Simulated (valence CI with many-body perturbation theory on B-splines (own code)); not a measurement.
E1 transitions of Sg LXXV

Computed by configuration interaction combined with many-body perturbation theory (CI+MBPT): four valence electrons over a frozen Dirac-Fock core [Ar] 3d10, a basis of 11 s, 11 p, 9 d, 7 f, 5 g, 2 h, 1 i functions for each j, with the one-electron correlation potential Σ1, the two-electron term Σ2, the three-electron term Σ3, Breit, model QED; selected CI, second order for the rest (own B-spline code, finite nucleus).

No measured spectrum was set against this ion. As an estimate, large intervals hold to a few tenths of a per cent, small ones and those within an open d or f shell to about a per cent.

Lines 1 to 50 of 268 in falling wavelength, among levels below 2057.7 eV, chosen from the strongest by gf and those to the six lowest levels. Wavelengths and rates use the calculated energies. Electric multipoles are in the length gauge, E1 and E2 with the static RPA response of the core. Weak lines are less certain than strong ones. Lines between different terms over intervals too small for the method are left out, as are lines whose strength nearly cancels. The highest levels of a list are the least certain.

Levels are named by their leading jj configuration (3d3/2^4 stands for four electrons in 3d with j = 3/2), which in mixed levels can hold well under half, so a name can repeat and another be missing. Letters in brackets count levels of one name in rising energy.

| λ vac (Å) | Upper | Lower | A (s⁻¹) | log gf | Branch % |
| --- | --- | --- | --- | --- | --- |
| 79.13 | (4s 4p1/2 4p3/2 4d3/2) J=3 [a] | (4s^2 4p3/2 4d3/2) J=2 | 1.27e+10 | -1.08 | 1.7 |
| 74.76 | (4s 4p1/2 4p3/2 4d5/2) J=4 [a] | (4s^2 4p3/2 4d5/2) J=4 | 9.09e+09 | -1.16 | 9.1 |
| 73.54 | (4s 4p1/2^2 4d3/2) J=2 | (4s^2 4p1/2 4d3/2) J=1 | 2.95e+10 | -0.92 | 16.2 |
| 73.28 | (4s 4p1/2 4p3/2 4d3/2) J=4 | (4s^2 4p3/2 4d3/2) J=3 | 3.32e+10 | -0.62 | 22.8 |
| 72.16 | (4p1/2^2 4p3/2 4d3/2) J=3 | (4s 4p1/2 4p3/2 4d3/2) J=2 [d] | 2.14e+10 | -0.93 | 0.2 |
| 70.26 | (4s 4p1/2 4p3/2 4d5/2) J=4 [b] | (4s^2 4p3/2 4d5/2) J=3 | 1.36e+10 | -1.04 | 0.4 |
| 67.82 | (4s 4p1/2 4p3/2 4d3/2) J=2 [b] | (4s^2 4p3/2 4d3/2) J=2 | 3.42e+10 | -0.93 | 0.3 |
| 67.68 | (4s 4p1/2 4p3/2 4d5/2) J=5 | (4s^2 4p3/2 4d5/2) J=4 | 4.51e+10 | -0.47 | 98.7 |
| 67.67 | (4s 4p1/2 4p3/2 4d5/2) J=3 [a] | (4s^2 4p3/2 4d5/2) J=2 | 1.48e+10 | -1.15 | 0.6 |
| 66.79 | (4s 4p1/2^2 4p3/2) J=2 | (4s^2 4p1/2 4p3/2) J=2 | 3.93e+10 | -0.88 | 47.4 |
| 66.44 | (4s 4p1/2 4p3/2 4d5/2) J=4 [c] | (4s^2 4p3/2 4d5/2) J=3 | 3.36e+10 | -0.70 | 0.3 |
| 66.41 | (4s 4p1/2^2 4f5/2) J=3 | (4s^2 4p1/2 4f5/2) J=2 | 5.69e+10 | -0.58 | 4.0 |
| 66.40 | (4s 4p1/2 4p3/2^2) J=3 | (4s^2 4p3/2^2) J=2 | 4.57e+10 | -0.67 | 1.4 |
| 66.06 | (4s 4p1/2 4p3/2 4d3/2) J=3 [b] | (4s^2 4p3/2 4d3/2) J=2 | 2.30e+10 | -0.98 | 0.1 |
| 66.02 | (4s 4p1/2^2 4d5/2) J=3 | (4s^2 4p1/2 4d5/2) J=3 | 3.97e+10 | -0.74 | 2.6 |
| 65.82 | (4s 4p1/2 4p3/2 4d3/2) J=2 [c] | (4s^2 4p3/2 4d3/2) J=1 | 2.61e+10 | -1.07 | 0.1 |
| 65.78 | (4p1/2^2 4p3/2^2) J=2 | (4s 4p1/2 4p3/2^2) J=2 [b] | 2.77e+10 | -1.05 | 0.2 |
| 65.48 | (4p1/2^2 4p3/2 4d3/2) J=2 | (4s 4p1/2 4p3/2 4d3/2) J=3 [b] | 3.19e+10 | -0.99 | 0.5 |
| 65.39 | (4s 4p1/2 4p3/2 4d3/2) J=1 [c] | (4s^2 4p3/2 4d3/2) J=1 | 5.50e+10 | -0.98 | 0.3 |
| 65.25 | (4s 4p1/2^2 4d5/2) J=3 | (4s^2 4p1/2 4d5/2) J=2 | 5.44e+10 | -0.61 | 3.6 |
| 65.17 | (4s 4p1/2 4p3/2 4d5/2) J=3 [b] | (4s^2 4p3/2 4d5/2) J=2 | 3.57e+10 | -0.80 | 0.9 |
| 64.87 | (4s 4p1/2^2 4f7/2) J=4 | (4s^2 4p1/2 4f7/2) J=4 | 4.49e+10 | -0.59 | 7.0 |
| 64.86 | (4s 4p1/2 4p3/2 4d3/2) J=3 [c] | (4s^2 4p3/2 4d3/2) J=3 | 5.94e+10 | -0.58 | 0.3 |
| 64.65 | (4s 4p1/2^2 4f7/2) J=4 | (4s^2 4p1/2 4f7/2) J=3 | 7.84e+10 | -0.35 | 12.2 |
| 64.49 | (4s 4p1/2^2 4p3/2) J=2 | (4s^2 4p1/2 4p3/2) J=1 | 4.36e+10 | -0.87 | 52.6 |
| 64.41 | (4s 4p1/2 4p3/2 4d5/2) J=1 [c] | (4s^2 4p3/2 4d5/2) J=1 | 5.30e+10 | -1.01 | 0.7 |
| 64.15 | (4s 4p1/2^2 4f5/2) J=2 | (4s^2 4p1/2 4f5/2) J=3 | 7.06e+10 | -0.66 | 1.4 |
| 63.96 | (4p1/2^2 4p3/2 4d3/2) J=0 | (4s 4p1/2 4p3/2 4d3/2) J=1 [b] | 1.30e+11 | -1.10 | 1.8 |
| 63.84 | (4p1/2^2 4p3/2 4d3/2) J=2 | (4s 4p1/2 4p3/2 4d3/2) J=2 [b] | 4.71e+10 | -0.84 | 0.8 |
| 63.78 | (4s 4p1/2^2 4d3/2) J=1 | (4s^2 4p1/2 4d3/2) J=2 | 8.79e+10 | -0.79 | 49.5 |
| 63.71 | (4p1/2^2 4p3/2 4d3/2) J=1 | (4s 4p1/2 4p3/2 4d3/2) J=1 [c] | 6.82e+10 | -0.90 | 0.8 |
| 63.69 | (4s 4p1/2 4p3/2 4d5/2) J=2 [c] | (4s^2 4p3/2 4d5/2) J=1 | 5.62e+10 | -0.77 | 0.4 |
| 63.32 | (4p1/2^2 4p3/2 4d3/2) J=3 | (4s 4p1/2 4p3/2 4d3/2) J=3 [c] | 7.28e+10 | -0.51 | 0.6 |
| 63.30 | (4p1/2^2 4p3/2 4d3/2) J=1 | (4s 4p1/2 4p3/2 4d3/2) J=2 [c] | 5.68e+10 | -0.99 | 0.6 |
| 63.14 | (4s 4p1/2 4p3/2 4d5/2) J=2 [b] | (4s^2 4p3/2 4d5/2) J=2 | 4.76e+10 | -0.85 | 0.9 |
| 62.72 | (4s 4p1/2^2 4f7/2) J=3 | (4s^2 4p1/2 4f7/2) J=4 | 8.99e+10 | -0.43 | 12.3 |
| 62.51 | (4s 4p1/2^2 4f7/2) J=3 | (4s^2 4p1/2 4f7/2) J=3 | 2.74e+10 | -0.95 | 3.7 |
| 62.23 | (4s 4p1/2^2 4f5/2) J=3 | (4s^2 4p1/2 4f5/2) J=3 | 5.24e+10 | -0.67 | 3.7 |
| 61.60 | (4s 4p1/2^2 4d5/2) J=2 | (4s^2 4p1/2 4d5/2) J=3 | 9.64e+10 | -0.56 | 5.8 |
| 61.56 | (4s 4p1/2^2 4d3/2) J=2 | (4s^2 4p1/2 4d3/2) J=2 | 6.44e+10 | -0.74 | 35.4 |
| 61.22 | (4s 4p1/2 4p3/2 4d5/2) J=3 [d] | (4s^2 4p3/2 4d5/2) J=3 | 5.64e+10 | -0.65 | 0.4 |
| 60.93 | (4s 4p1/2^2 4d5/2) J=2 | (4s^2 4p1/2 4d5/2) J=2 | 2.66e+10 | -1.13 | 1.6 |
| 60.70 | (4s 4p1/2 4p3/2 4d5/2) J=4 [b] | (4s^2 4p3/2 4d5/2) J=4 | 3.40e+10 | -0.77 | 1.1 |
| 60.38 | (4s 4p1/2 4p3/2 4d5/2) J=2 [d] | (4s^2 4p3/2 4d5/2) J=3 | 7.44e+10 | -0.69 | 0.4 |
| 59.42 | (4s 4p1/2^2 4p3/2) J=1 | (4s^2 4p1/2 4p3/2) J=2 | 1.18e+11 | -0.73 | 1.2 |
| 58.91 | (4s 4p1/2 4p3/2^2) J=1 [a] | (4s^2 4p3/2^2) J=2 | 4.56e+10 | -1.15 | 0.3 |
| 58.69 | (4s 4p1/2 4p3/2 4d5/2) J=3 [c] | (4s^2 4p3/2 4d5/2) J=4 | 7.46e+10 | -0.57 | 0.5 |
| 58.03 | (4s 4p1/2 4p3/2^2) J=2 [b] | (4s^2 4p3/2^2) J=2 | 4.57e+10 | -0.94 | 0.3 |
| 57.83 | (4s 4p1/2 4p3/2 4d5/2) J=4 [c] | (4s^2 4p3/2 4d5/2) J=4 | 3.14e+10 | -0.85 | 0.3 |
| 57.73 | (4s 4p1/2 4p3/2 4d3/2) J=1 [d] | (4s^2 4p3/2 4d3/2) J=2 | 5.76e+10 | -1.06 | 0.1 |

Problem. How does gf follow from A for the line at 67.68 Å?

Solution. gf = 1.4992 × (2J+1)_upper × A / σ², with σ = 1477572 cm⁻¹ and 2J+1 = 11: gf = 0.341.

The calculation behind this needed 3 min (wall time) on one thread of Arm Neoverse V2. The host was shared with other jobs, which can slow a run.
